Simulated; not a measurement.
Results of a calculation; reference values are marked as such.
The dubnium anion Db- inside a hard spherical wall (all orbitals vanish at R), configuration held at [Rn] 5f14 6d4 7s2 and not refilled when levels cross. Level of theory: scalar-relativistic Kohn-Sham, LDA (Slater exchange, Perdew-Wang correlation), spin-unpolarised, spherical densities, point nucleus (a radial shooting solver on a logarithmic mesh with Libxc functionals). Eigenvalues in eV, with the zero of energy where the potential of the charges vanishes at infinity; a dash marks a level that is unbound or too diffuse for the functional's potential to be trusted. A positive occupied level is held by the wall or, in an anion where self-interaction has pushed it up, behind a barrier. The pressure on the wall is -dE/dV.

| R (bohr) | E (hartree) | kinetic (hartree) | e(6p) | e(5f) | e(7s) | e(6d) | e(7p, empty) | e(7d, empty) | pressure (GPa) |
|---|---|---|---|---|---|---|---|---|---|
| 8 | -39500.6094 | 50181.873 | -29.300 | -15.657 | -0.073 | 3.874 | 4.764 | 10.132 | 0.832 |
| 6 | -39500.4881 | 50182.390 | -26.429 | -12.684 | 2.233 | 6.410 | 8.629 | 18.473 | 8.64 |
| 5 | -39500.2573 | 50183.298 | -23.243 | -9.317 | 5.420 | 9.475 | 13.849 | 28.233 | 35.0 |
| 4 | -39499.5421 | 50185.973 | -17.520 | -3.068 | 13.242 | 15.843 | 26.442 | 48.857 | 184 |
| 3.5 | -39498.6195 | 50189.487 | -12.707 | 2.344 | 21.864 | 21.934 | 39.856 | 68.663 | 502 |
| 2.5 | -39491.1499 | 50218.813 | 11.004 | 28.066 | 76.618 | 54.733 | 116.51 | 168.61 | 6580 |
| 2 | -39474.0063 | 50283.419 | 50.017 | 64.055 | 173.59 | 108.66 | 238.47 | 313.69 | 35700 |

Time and hardware: 7 timed runs behind this took 0.17 to 0.19 s of wall time each (median 0.18 s), on one thread (processor not recorded).
